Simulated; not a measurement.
Geometry optimisation, DFT PBEsol, scalar-relativistic, plane waves, PAW.

The input (input.yaml):

```yaml
crystal:
  lattice:
    - [7.53, 0.0, 0.0]
    - [-3.765, 6.521171, 0.0]
    - [0.0, 0.0, 11.0]
  atoms:
    - { symbol: B, position: [0.0, 0.0, 0.0909091] }
    - { symbol: "N", position: [0.2222222, 0.1111111, 0.0909091] }
    - { symbol: B, position: [0.0, 0.3333333, 0.0909091] }
    - { symbol: "N", position: [0.2222222, 0.4444444, 0.0909091] }
    - { symbol: B, position: [0.0, 0.6666667, 0.0909091] }
    - { symbol: "N", position: [0.2222222, 0.7777778, 0.0909091] }
    - { symbol: B, position: [0.3333333, 0.0, 0.0909091] }
    - { symbol: "N", position: [0.5555556, 0.1111111, 0.0909091] }
    - { symbol: B, position: [0.3333333, 0.3333333, 0.0909091] }
    - { symbol: "N", position: [0.5555556, 0.4444444, 0.0909091] }
    - { symbol: B, position: [0.3333333, 0.6666667, 0.0909091] }
    - { symbol: "N", position: [0.5555556, 0.7777778, 0.0909091] }
    - { symbol: B, position: [0.6666667, 0.0, 0.0909091] }
    - { symbol: "N", position: [0.8888889, 0.1111111, 0.0909091] }
    - { symbol: B, position: [0.6666667, 0.3333333, 0.0909091] }
    - { symbol: "N", position: [0.8888889, 0.4444444, 0.0909091] }
    - { symbol: B, position: [0.6666667, 0.6666667, 0.0909091] }
    - { symbol: "N", position: [0.8888889, 0.7777778, 0.0909091] }
    - { symbol: Cl, position: [0.4338432, 0.5428497, 0.3] }
    - { symbol: H, position: [0.3641489, 0.360512, 0.3409091] }
basis:
  ecutwfc: 420.0
kpoints:
  mp_grid: { grid: [2, 2, 1] }
hamiltonian:
  xc: pbesol
scf:
  occupations: { method: fermi_dirac, width: 0.05 }
  lower_state_search: "off"
relax:
  f_tol: 0.03
  max_steps: 60
  adjacent_minimum: "off"
```

Launched with:

```bash
$ dft run input.yaml --threads 1 --pin off --max-ram 3072MiB --backend cpu --events-out ev --progress --plain --runs-dir out
```

**Question.** Where does it end, and by what steps?

**Answer.** It converged. The force dipped under the threshold on the way, but the program's further checks kept it going. Limits of this set-up: slab without dipole correction, no dispersion correction for a molecule that may bind weakly. After 29 steps the energy has fallen by 1.015 eV; Cl19 moved furthest, 1.72 Å.

```json
{"step": "0", "energy less start (eV)": "0.0000", "largest force component (eV/Å)": "2.668", "accepted": "yes"}
{"step": "2", "energy less start (eV)": "-0.7165", "largest force component (eV/Å)": "0.791", "accepted": "yes"}
{"step": "4", "energy less start (eV)": "-0.8982", "largest force component (eV/Å)": "0.366", "accepted": "yes"}
{"step": "6", "energy less start (eV)": "-0.9365", "largest force component (eV/Å)": "0.119", "accepted": "yes"}
{"step": "8", "energy less start (eV)": "-0.9378", "largest force component (eV/Å)": "0.025", "accepted": "yes"}
{"step": "10", "energy less start (eV)": "-0.9344", "largest force component (eV/Å)": "0.458", "accepted": "no"}
{"step": "12", "energy less start (eV)": "-0.9393", "largest force component (eV/Å)": "0.234", "accepted": "yes"}
{"step": "14", "energy less start (eV)": "-0.9440", "largest force component (eV/Å)": "0.020", "accepted": "yes"}
{"step": "16", "energy less start (eV)": "-0.9490", "largest force component (eV/Å)": "0.613", "accepted": "yes"}
{"step": "18", "energy less start (eV)": "-0.9838", "largest force component (eV/Å)": "0.080", "accepted": "yes"}
{"step": "20", "energy less start (eV)": "-1.0043", "largest force component (eV/Å)": "0.170", "accepted": "yes"}
{"step": "22", "energy less start (eV)": "-1.0123", "largest force component (eV/Å)": "0.051", "accepted": "yes"}
{"step": "24", "energy less start (eV)": "-1.0144", "largest force component (eV/Å)": "0.016", "accepted": "yes"}
{"step": "26", "energy less start (eV)": "-1.0147", "largest force component (eV/Å)": "0.045", "accepted": "yes"}
{"step": "28", "energy less start (eV)": "-1.0149", "largest force component (eV/Å)": "0.020", "accepted": "yes"}
{"step": "29", "energy less start (eV)": "-1.0149", "largest force component (eV/Å)": "0.019", "accepted": "yes"}
```

```xyz
20
Lattice="7.5300 0.0000 0.0000 -3.7650 6.5212 0.0000 0.0000 0.0000 11.0000" Properties=species:S:1:pos:R:3
B -0.120 0.006 0.969
N 1.135 0.730 0.970
B -1.374 2.178 0.969
N -0.119 2.903 0.970
B -2.629 4.353 0.973
N -1.374 5.077 0.971
B 2.391 0.004 0.973
N 3.646 0.730 0.970
B 1.129 2.175 0.983
N 2.391 2.903 1.028
B -0.120 4.353 0.973
N 1.136 5.078 0.970
B 4.902 0.006 0.969
N 6.156 0.730 0.967
B 3.652 2.175 0.983
N 4.901 2.903 0.970
B 2.391 4.360 0.983
N 3.646 5.077 0.970
Cl 2.372 2.898 4.400
H 2.382 2.900 3.089
```

Whether the end is a true minimum wasn't checked by a vibrational analysis.

The run took 2.1 min on 1 thread of AMD EPYC 7B13 (Zen 3), with other jobs on the host, peak memory 0.71 GiB.
